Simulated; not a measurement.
Question: Lr0.25+, 102.75 electrons, occupied as [Rn] 5f14 6d0.75 7s1 7p1 (fractional occupations, a model configuration). All-electron calculation, Dirac Kohn-Sham, LDA (Slater exchange, Perdew-Wang correlation), spin-unpolarised, spherical densities, finite nucleus; open shells are shared between the two j in proportion to 2j + 1; Fermi nuclear charge, rms radius 5.95 fm (estimated from 0.836 A^(1/3) + 0.57 fm). Program: a radial shooting solver on a logarithmic mesh with Libxc functionals. Some entries of the table are withheld. Estimate them.

orbital,occ.,eigenvalue (eV),r(max) (bohr),<r^2> (bohr^2)
1s1/2,2,-153146.1,0.006502,0.0001873
2s1/2,2,-29922.28,0.04048,0.002703
2p1/2,2,-29033.62,0.02772,0.001801
2p3/2,4,-22210.75,0.03821,0.002953
3s1/2,2,-7815.843,0.1152,0.01762
3p1/2,2,-7394.110,0.1056,0.01558
3p3/2,4,-5776.560,0.1262,0.02158
3d3/2,4,-5110.898,(1),0.01595
3d5/2,6,-4807.460,(2),0.01751
4s1/2,2,-2117.283,0.2552,0.07995
4p1/2,2,-1917.815,0.2498,0.07841
4p3/2,4,-1472.678,0.2884,0.1037
4d3/2,4,-1157.864,0.2747,0.1001
4d5/2,6,-1080.283,0.2851,0.1077
4f5/2,6,-665.0453,0.2362,0.09576
4f7/2,8,-643.1109,0.2407,0.09918
5s1/2,2,-498.1273,0.5154,0.3213
5p1/2,2,(3),0.5238,0.3395
5p3/2,4,(4),0.5998,0.4500
5d3/2,4,-171.0569,0.6306,0.5357
5d5/2,6,-153.6463,0.6540,0.5805
6s1/2,2,-73.8430,1.074,1.548
6p1/2,2,-48.0346,(5),1.910
6p3/2,4,-29.5532,(6),2.857
5f5/2,6,-16.5719,0.7563,1.165
5f7/2,8,-13.9120,0.7730,1.261
7s1/2,1,-7.9009,2.812,12.29
6d3/2,0.3,-4.8224,1.956,8.731
6d5/2,0.45,-4.0210,2.114,10.53
7p1/2,0.333333,-3.9906,3.547,20.84
7p3/2,0.666667,-2.7845,4.418,31.24

Answer: 
(1) 3d3/2 r(max) (bohr): 0.09606
(2) 3d5/2 r(max) (bohr): 0.1013
(3) 5p1/2 eigenvalue (eV): -413.6499
(4) 5p3/2 eigenvalue (eV): -294.6341
(5) 6p1/2 r(max) (bohr): 1.156
(6) 6p3/2 r(max) (bohr): 1.381

The run behind this took 0.19 s of wall time on one thread (processor not recorded).
